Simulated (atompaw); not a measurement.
How hard is this americium (Am) PAW (atompaw) potential?

atompaw 4.2.0.5 input, output lines left out:

```
Am 95
LDA-PW scalarrelativistic loggrid 2001 logderivrange -4 5 226
7 7 6 5 0 0
7 0 1
7 1 0
6 2 0
5 3 7
0 0 0
c
c
c
c
c
c
v
c
c
c
c
v
v
c
c
c
v
c
v
3
3.00 2.80 2.95 1.90
y
-0.35
n
n
y
4.7
n
y
-0.3
n
custom rrkj gramschmidtortho sinc
bessel
3.00
3.00
1.85
3.00
3.00
2.55
3.00
3.00
```

The pseudo-atom Hamiltonian at the reference potential is diagonalised in spherical Bessel functions j_l(qr) that vanish at 20 bohr, with q² up to the cutoff. All-electron valence levels (Ry): 7s -0.6858, 6p -2.1633, 7p -0.3833, 6d -0.5144, 5f -0.6641.

Q: How do the lowest levels (Ry) of each channel move with the cutoff, and are there ghosts?

A:

| cutoff (Ry) | s #1 | s #2 | p #1 | p #2 | p #3 | d #1 | f #1 | Σ f·Δε (mRy) |
| --- | --- | --- | --- | --- | --- | --- | --- | --- |
| 8 | -0.6857 | -0.3812 | -2.1084 | -0.3428 | -0.1103 | -0.5094 | -0.6394 | 501.8 |
| 12 | -0.6858 | -0.3855 | -2.1390 | -0.3747 | -0.1202 | -0.5143 | -0.6619 | 160.7 |
| 18 | -0.6858 | -0.3877 | -2.1609 | -0.3829 | -0.1224 | -0.5144 | -0.6640 | 15.0 |
| 21 | -0.6858 | -0.3882 | -2.1624 | -0.3831 | -0.1225 | -0.5144 | -0.6640 | 5.7 |
| 30 | -0.6859 | -0.3886 | -2.1631 | -0.3833 | -0.1225 | -0.5144 | -0.6641 | 1.0 |
| 40 | -0.6859 | -0.3888 | -2.1631 | -0.3833 | -0.1226 | -0.5144 | -0.6641 | 0.7 |
| 400 | -0.6859 | -0.3890 | -2.1632 | -0.3833 | -0.1226 | -0.5144 | -0.6641 | 0.0 |

Result: no extra level below or beside the all-electron valence levels (s, p, d, f tested); 10 mRy is reached at 21 Ry and 1 mRy at 30 Ry.

Cost: the atompaw run behind this took 16 s on one thread (processor not recorded).
